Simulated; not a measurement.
All-electron atom: Cf I in [Rn] 5f10 7s2. All-electron calculation, Dirac Kohn-Sham, BLYP, spin-unpolarised, spherical densities, point nucleus; open shells are shared between the two j in proportion to 2j + 1. Program: a radial shooting solver on a logarithmic mesh with Libxc functionals.

Radial electron density D(r) = 4 pi r^2 rho(r):

| r (bohr) | D(r) (e/bohr) |
|---|---|
| 0.002559 | 90.88 |
| 0.003003 | 104.1 |
| 0.003524 | 117.5 |
| 0.004135 | 130.3 |
| 0.004892 | 142.3 |
| 0.00574 | 151.2 |
| 0.006736 | 156.7 |
| 0.007905 | 158.2 |
| 0.009277 | 155.7 |
| 0.01089 | 150.1 |
| 0.01278 | 143.3 |
| 0.01499 | 138.1 |
| 0.01759 | 137.6 |
| 0.02081 | 144.7 |
| 0.02442 | 158.4 |
| 0.02866 | 175.2 |
| 0.03363 | 188.7 |
| 0.03947 | 192.5 |
| 0.04632 | 184.2 |
| 0.05436 | 168.9 |
| 0.06379 | 157.5 |
| 0.07485 | 160.1 |
| 0.08855 | 176.4 |
| 0.1039 | 189.3 |
| 0.1219 | 182.8 |
| 0.1431 | 156.0 |
| 0.1679 | 128.8 |
| 0.1971 | 122.4 |
| 0.2313 | 134.5 |
| 0.2714 | 140.5 |
| 0.3185 | 122.1 |
| 0.3767 | 86.15 |
| 0.4421 | 59.47 |
| 0.5188 | 49.61 |
| 0.6088 | 47.73 |
| 0.7145 | 43.12 |
| 0.8384 | 34.43 |
| 0.9839 | 25.74 |
| 1.155 | 19.25 |
| 1.355 | 14.32 |
| 1.603 | 9.833 |
| 1.881 | 6.221 |
| 2.207 | 3.624 |
| 2.59 | 2.079 |
| 3.04 | 1.283 |
| 3.567 | 0.8647 |
| 4.186 | 0.5861 |
| 4.912 | 0.3622 |
| 5.765 | 0.1913 |
| 6.819 | 0.07910 |
| 8.003 | 0.02693 |
| 9.391 | 0.007086 |
| 11.02 | 0.001397 |
| 12.93 | 0.0001981 |

D(r) has 4 maxima, at r = 0.00772, 0.0382, 0.108, 0.263 bohr, and minima at 0.0165, 0.0675, 0.189 bohr, inside which lie 2.11, 10.82, 30.26 electrons.

Time and hardware: the calculation behind this took 0.22 s (wall time) on one thread (processor not recorded).
